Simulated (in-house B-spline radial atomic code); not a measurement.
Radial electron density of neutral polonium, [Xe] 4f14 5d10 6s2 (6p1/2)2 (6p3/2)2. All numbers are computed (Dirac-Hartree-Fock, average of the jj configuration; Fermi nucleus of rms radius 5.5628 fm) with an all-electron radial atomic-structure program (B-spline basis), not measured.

Columns: r (bohr), 4πr²n(r) (electrons per bohr), bar.

```
0.000375    3.301 #
0.000471    4.693 #
0.000591    6.621 ##
0.000742    9.285 ###
0.000931    12.91 ####
 0.00117    17.83 #####
 0.00147    24.35 #######
 0.00184    32.66 #########
 0.00231    43.26 ############
  0.0029    56.14 ################
 0.00364    71.02 ####################
 0.00457     87.1 ########################
 0.00574    102.8 #############################
  0.0072    115.7 ################################
 0.00904    123.4 ##################################
  0.0114    124.1 ###################################
  0.0142    118.7 #################################
  0.0179    111.6 ###############################
  0.0224    110.7 ###############################
  0.0282    121.8 ##################################
  0.0354    142.1 ########################################
  0.0444    157.6 ############################################
  0.0557    153.9 ###########################################
  0.0699    135.1 ######################################
  0.0878    126.3 ###################################
    0.11    140.5 #######################################
   0.138    150.2 ##########################################
   0.174    123.9 ###################################
   0.218    90.61 #########################
   0.274    91.81 ##########################
   0.343    103.1 #############################
   0.431    82.73 #######################
   0.541    48.28 #############
   0.679    31.48 #########
   0.853    26.69 #######
    1.07    19.66 #####
    1.34    11.53 ###
    1.69    6.379 ##
    2.12        4 #
    2.66    2.481 #
    3.33    1.295 
    4.19   0.5095 
    5.25   0.1479 
    6.59  0.02867 
    8.28 0.003347 
    10.4 0.0002081
```

On this grid the curve has 4 maxima, near 0.0114, 0.0444, 0.138, 0.343 bohr.

The 6p3/2 radial function P(r) = rR(r), positive near the nucleus, with its small component Q(r) (sign convention: Q ≈ (P' + κP/r)/2c):

```
r (bohr)           P           Q
 0.00117    0.000718  -0.0001132
 0.00184    0.001652  -0.0002609
  0.0029    0.003752  -0.0005948
 0.00457    0.008298   -0.001323
  0.0072     0.01758   -0.002832
  0.0114       0.035   -0.005753
  0.0179     0.06138     -0.0105
  0.0282     0.08822     -0.0165
  0.0444     0.08229    -0.01987
  0.0699  -0.0006796    -0.01368
    0.11     -0.1173     0.00257
   0.174    -0.06161     0.01142
   0.274      0.1627  -1.052e-05
   0.431     0.06299   -0.007427
   0.679     -0.2801    0.001032
    1.07    -0.08373    0.004428
    1.69      0.4739   4.953e-05
    2.66      0.6386   -0.002078
    4.19      0.3765   -0.001294
    6.59      0.1038  -0.0003365
    10.4     0.00967  -2.973e-05
```

The run behind this needed 1.5 s of wall time on one thread (processor not recorded).
